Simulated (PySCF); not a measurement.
Isomers of C4H11BO, from PBE0-D3(BJ)/def2-SVP geometry optimisation, gas phase in PySCF. One conformer each, no zero-point energy, no frequencies.

**Question.** Which isomer lies lowest at this level?
A. `O(CC)B(C)C` (BMe2(OEt)): A = 5774, B = 2076, C = 1751 MHz, dipole 1.46 D
B. `[BH3-:1][O+:2]1[CH2:3][CH2:4][CH2:5][CH2:6]1` with B1–O2–C3–C4 -162°, O2–C3–C4–C5 37°, C3–C4–C5–C6 -38°, C4–C5–C6–O2 25°: A = 6436, B = 3099, C = 2344 MHz, dipole 5.80 D
C. `[CH3:1][O:2][CH2:3][B:4]([CH3:5])[CH3:6]` with C1–O2–C3–B4 180°, O2–C3–B4–C5 -4°: A = 6645, B = 1827, C = 1486 MHz, dipole 1.03 D

**Answer.** A. That is BMe2(OEt) (`CCOB(C)C`), 45.1 kcal/mol below the next.

| SMILES | mapped SMILES | E (Eh) | relative (kcal/mol) | relative (kJ/mol) | dipole (D) |
| --- | --- | --- | --- | --- | --- |
| CCOB(C)C | – | -258.69231 | 0.0 | 0.0 | 1.46 |
| COCB(C)C | [CH3:1][O:2][CH2:3][B:4]([CH3:5])[CH3:6] | -258.62038 | 45.1 | 188.9 | 1.03 |
| [BH3-][O+]1CCCC1 | [BH3-:1][O+:2]1[CH2:3][CH2:4][CH2:5][CH2:6]1 | -258.59861 | 58.8 | 246.0 | 5.80 |

Timing: 3 timed runs behind this (PBE0-D3(BJ)/def2-SVP geometry optimisation; inputs of 17 atoms) took 33 to 43 s of wall time each, on one thread of AMD EPYC 9R14 or Arm Neoverse V1 (where recorded). Some hosts were shared with other jobs, which can slow a run.
